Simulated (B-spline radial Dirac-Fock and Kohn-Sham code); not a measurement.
## How the binding energies of Bk³⁺ add up

System: Bk³⁺ in the configuration [Rn] 5f8; nuclear rms radius 5.8153 fm (A = 247).

Level of theory: relaxed Dirac-Fock hole states (ΔSCF) with Breit and QED corrections and a finite nucleus; a radial B-spline solver. Correlation and solid-state effects are left out. Energies are counted from the vacuum level.

All terms are in eV, carry their sign (relaxation lowers the binding energy) and add up to the binding energy; ⟨r⟩ is the mean radius of the orbital in the initial state.

```
subshell  −ε (Koopmans)  relaxation    Breit      QED  binding energy  ⟨r⟩ (bohr)
       K       132583.7     -110.34  -578.39  -309.88        131585.1       0.013
      L1        25495.6      -66.35   -73.83   -53.12         25302.3       0.052
      L2        24606.9      -72.58  -122.32    -5.59         24406.4       0.042
      L3        19605.4      -65.38   -62.40    -7.26         19470.4       0.053
      M1         6655.8      -38.27   -14.94   -12.48          6590.1       0.136
      M2         6250.5      -40.02   -25.13    -1.70          6183.7       0.127
      M3         5071.2      -36.03   -11.96    -2.00          5021.2       0.147
      M4         4441.3      -39.96   -10.86     0.82          4391.3       0.126
      M5         4211.2      -38.69    -7.19     0.27          4165.6       0.132
      N1         1816.6      -18.59    -3.54    -3.38          1791.1       0.293
      N2         1629.6      -18.82    -6.07    -0.39          1604.4       0.291
      N3         1310.2      -16.71    -2.46    -0.48          1290.6       0.328
      N4         1014.3      -17.12    -1.90     0.25           995.6       0.322
      N5          956.4      -16.52    -0.99     0.11           939.0       0.333
      N6          566.2      -17.61    -0.12     0.23           548.7       0.318
      N7          550.7      -17.28     0.29     0.18           533.8       0.324
      O1          450.5       -7.88    -0.82    -0.87           440.9       0.606
      O2          372.7       -7.55    -1.37    -0.07           363.7       0.627
      O3          293.0       -6.35    -0.46    -0.10           286.1       0.703
      O4          176.0       -5.49    -0.25     0.07           170.4       0.776
      O5          163.8       -5.14    -0.06     0.04           158.7       0.804
    O6,7          38.82       -2.71     0.11     0.03           36.25       1.160
      P1          93.23       -1.48    -0.16    -0.18           91.42       1.337
      P2          67.55       -1.25    -0.23    -0.01           66.06       1.465
      P3          53.26       -0.80    -0.06    -0.01           52.39       1.691
```

For the deepest level, K (1s), the Breit terms make up -0.440 % of the binding energy, QED -0.235 % and orbital relaxation -0.084 %.

Going to the tabulated ground configuration of the next ion removes an electron from O6,7 (5f), computed at 36.25 eV. NIST lists 36 ± 0.4 eV as the ionisation energy of this species (semi-empirical), -0.25 eV from the computed value, within the stated uncertainty.
